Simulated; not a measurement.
Reactions of C2H6AlNS (`CC(=S)[NH][AlH2]`).

Program: an electronic-structure code. Geometries: PBE0-D4/def2-TZVP. ΔE: electronic, gas phase. CCSD(T)/CBS is the MP2 limit (def2-TZVPP, def2-QZVPP) plus CCSD(T) − MP2 in def2-TZVPP, frozen cores. Each species was taken in one conformer, which may not be the lowest.

| reaction | MP2/CBS(def2) (kJ/mol) | CCSD(T)/CBS(def2) (kJ/mol) |
| --- | --- | --- |
| `CC(=S)[NH][AlH2]` + `N[SiH2]F` → `F[SiH2][NH][AlH2]` + `CC(N)=S` | -12 | -13 |
| `CC(=S)[NH][AlH2]` + `O[SiH3]` → `[AlH2][O][SiH3]` + `CC(N)=S` | -71 | -71 |
| `CC(=S)[NH][AlH2]` + `C=CCC` → `CC/C=[CH]/[AlH2]` + `CC(N)=S` | 82 | 82 |
| `CC(=S)[NH][AlH2]` + `OC[SiH](F)F` → `F[SiH](F)C[O][AlH2]` + `CC(N)=S` | -50 | -48 |
| `CC(=S)[NH][AlH2]` + `C[SiH2]C` → `C[SiH](C)[AlH2]` + `CC(N)=S` | 112 | 104 |
| `CC(=S)[NH][AlH2]` + `NCF` → `FC[NH][AlH2]` + `CC(N)=S` | 0 | 0 |

Largest T1 diagnostic: 0.017, for `CC(=S)[NH][AlH2]`.

Wall times of runs on species here: PBE0-D4/def2-TZVP vibrational analysis (10 runs), 22 s to 3.6 min each. They ran on 2 to 4 threads of Arm Neoverse V2 or Intel Xeon 6975P-C (where recorded). Some shared hosts; development build.
